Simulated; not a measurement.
Calculation: LDA/cc-pVTZ // PBE0-D3(BJ)/def2-TZVP run with an electronic-structure code.

Input:
```yaml
crystal:
  periodic: [false, false, false]
  atoms:
    - { symbol: N, position_ang: [1.145234, -0.060814, 0.015557] }
    - { symbol: Al, position_ang: [-0.83523, 0.044135, -0.011104] }
    - { symbol: H, position_ang: [2.173429, -0.114843, 0.029046] }
    - { symbol: H, position_ang: [-1.322482, -1.434501, 0.054043] }
    - { symbol: H, position_ang: [-1.160952, 1.566022, -0.087544] }
basis:
  gaussian: { orbitals: cc-pVTZ }
hamiltonian:
  xc: lda
total_charge: 1
magnetization:
  spin_polarized: true
  initial_magnetization: 2
```

Output:

```
WARN dft: RAYON_NUM_THREADS=2 ignored (pool sized by the plan → 2); use --threads N
Functional definition: SPW92
628 factors; their error is unknown
mean field evaluation 1: about -8034.7241 eV, gradient 9.3e1 eV
mean field evaluation 2: about -7742.2281 eV, gradient 1.0e2 eV
mean field evaluation 4: about -7969.5503 eV, gradient 1.2e2 eV
mean field evaluation 8: about -8081.7255 eV, gradient 9.8e0 eV
mean field evaluation 16: about -8083.1465 eV, gradient 2.0e-5 eV
mean field -8083.14653369 eV, -297.0501561597 hartree, gradient 2.0e-5 eV, S^2 2.006231; 2 other end points of the search recorded, 0 dependent functions left out
reference -8083.14657089 eV, -297.0501575266 hartree; 12, 10 occupied and 94, 96 virtual orbitals, 628 factors
Total energy: -8083.14657089 eV, -297.0501575266 hartree
```
